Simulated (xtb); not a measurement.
Input for xtb:
```
$ xtb mol.xyz --gfn 2 --chrg 1 --uhf 2 --json

# file mol.xyz
3

O     -0.00000000    -0.00000000    -1.02917939
Si     0.00000000     0.00000000     0.45228432
H      0.00000000     0.00000000     1.90145462
```

This is the triplet of linear HSiO⁺, an excited state (the ground state is a closed-shell singlet), at a fixed geometry. Electronic smearing puts half an electron in each of two degenerate orbitals.

Question: Give the total energy at the level GFN2-xTB in xtb.

Answer: -5.6291 Eh

Question: Give the partial charges in atom order at the level GFN2-xTB.

Answer: O1 0.08, Si2 0.52, H3 0.40
